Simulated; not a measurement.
Results of a calculation; reference values are marked as such.
Task: All-electron atom: Sg I in [Rn] 5f14 6d4 7s2. Code: a radial shooting solver on a logarithmic mesh with Libxc functionals. Model: scalar-relativistic Kohn-Sham, PBE, spin-polarised, spherical densities, finite nucleus; open shells are filled with parallel spins first (spin-orbit coupling, left out, can overturn this in heavy ions); Fermi nuclear charge, rms radius 5.97 fm (estimated from 0.836 A^(1/3) + 0.57 fm). Some entries of the table are withheld. Estimate them.

orbital  occ.  eigenvalue (hartree)  r(max) (bohr)
1s down     1             -6089.372       0.006076
1s up       1             -6089.372       0.006076
2s up       1             -1207.008        0.03813
2s down     1             -1207.005        0.03813
2p up       3             -940.8572        0.03432
2p down     3             -940.8548        0.03432
3s up       1             -318.1713         0.1094
3s down     1             -318.1706         0.1094
3p up       3             -246.5006         0.1161
3p down     3             -246.4999         0.1161
3d up       5             -197.6909        0.09577
3d down     5             -197.6892        0.09577
4s up       1             -87.75563         0.2424
4s down     1             -87.75359         0.2424
4p up       3             -64.49941         0.2667
4p down     3             -64.49758         0.2667
4d up       5             -45.89764         0.2692
4d down     5             -45.89542         0.2692
4f up       7             -27.83696         0.2283
4f down     7             -27.83490         0.2283
5s up       1             -21.25881         0.4875
5s down     1             -21.25372         0.4875
5p up       3             -13.66134         0.5516
5p down     3             -13.65715         0.5517
5d up       5              -7.09174         0.6103
5d down     5              -7.08777         0.6104
6s up       1              -3.32744         0.9989
6s down     1              -3.30022         0.9967
6p up       3              -1.49625          1.222
6p down     3              -1.44022          1.214
5f up       7              -1.08598         0.7034
5f down     7              -1.07232         0.7029
7s up       1              -0.27412            (1)
7s down     1              -0.20817            (2)
6d up       4              -0.16114          1.747
6d down     0              -0.08562          1.735

Result: 
(1) 7s up r(max) (bohr): 2.511
(2) 7s down r(max) (bohr): 2.569

Timing: the calculation behind this needed 0.37 s (wall time) on one thread (processor not recorded).
